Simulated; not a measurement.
`C[SiH2]CC=S` → `CCC=S` + `[SiH2]` at 600 K and 1 bar (silylene formation by 1,1-elimination).

Isolated molecules relaxed with PBE0-D4/def2-TZVP; ΔE leaves out vibrations. CCSD(T)/CBS is the MP2 limit (def2-TZVPP, def2-QZVPP) plus CCSD(T) − MP2 in def2-TZVPP, frozen cores. This one scheme is used for every species. Each species was taken in one conformer, which may not be the lowest.

```csv
species,CCSD(T)/CBS energy (Eh),H − E (kJ/mol),S (J/(mol·K))
`C[SiH2]CC=S`,-805.81804,327.5,467.9
`CCC=S`,-515.52102,264.6,377.2
`[SiH2]`,-290.19011,52.1,233.9
```

H − E and S are ideal-gas, rigid-rotor, harmonic terms from PBE0-D4/def2-TZVP, for one conformer and one mirror image of each species. 1 Eh = 2625.50 kJ/mol, R = 8.31446 J/(mol·K).

By hand: ΔE, ΔH, ΔS and ΔG.

ΔE = (-515.52102) + (-290.19011) − (-805.81804) = 0.10691 Eh = 280.7 kJ/mol. Δ(H − E) = 264.6 + 52.1 − 327.5 = -10.8, so ΔH = 269.9 kJ/mol. ΔS = 377.2 + 233.9 − 467.9 = 143.2 J/(mol·K). ΔG = 269.9 − 600 × (143.2)/1000 = 184.0 kJ/mol.

By hand: the equilibrium constant, and the temperature at which ΔG would vanish if ΔH and ΔS stayed fixed.

log₁₀ K = −ΔG/(RT ln 10) = -16.0. ΔG = 0 at ΔH/ΔS = 1885 K.

The number of gas molecules changes by +1, which sets the sign of ΔS. A doubt of 5 kJ/mol in ΔE shifts log₁₀ K by 0.4 here. Other conformers and mirror images would add mixing entropy, several J/(mol·K) or more a flexible species. Modes under 60 cm⁻¹, often nearly free rotors, make the harmonic entropy too high. These are equilibria of isolated gas molecules and say nothing of rates. Largest T1 diagnostic: 0.015 (customary marks: 0.02 for closed shells, 0.045 for open ones).

Wall-clock times of runs on species here (3 to 13 atoms): CCSD(T)/def2-QZVPP single point, 2.1 s on 2 threads; MP2/def2-QZVPP single point (2 runs), 24 to 31 s each on 2 to 4 threads; PBE0-D4/def2-TZVP relaxation (3 runs), 1.3 to 31 s each on 2 to 4 threads; PBE0-D4/def2-TZVP vibrational analysis (3 runs), 0.9 s to 3.1 min each on 2 to 4 threads. They ran on AMD EPYC 7B13 or Arm Neoverse V2 (where recorded). Some hosts were shared, and the program was a development build.
